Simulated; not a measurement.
The numbers below are computed, except where a source is named.
Be2+, 2 electrons, occupied as [He]. Code: a radial shooting solver on a logarithmic mesh with Libxc functionals. Model: non-relativistic Kohn-Sham, PBE, spin-polarised, spherical densities, point nucleus.

X-ray form factor f0, the Fourier transform of the density (f0(0) = 2):

| sin(theta)/lambda (1/angstrom) | f0 (electrons) |
|---|---|
| 0.05 | 1.991 |
| 0.1 | 1.966 |
| 0.15 | 1.924 |
| 0.2 | 1.868 |
| 0.25 | 1.799 |
| 0.3 | 1.721 |
| 0.4 | 1.544 |
| 0.5 | 1.356 |
| 0.6 | 1.172 |
| 0.8 | 0.847 |
| 1 | 0.600 |
| 1.25 | 0.389 |
| 1.5 | 0.255 |
| 2 | 0.117 |

The calculation behind this took 0.05 s of wall time on one thread (processor not recorded).
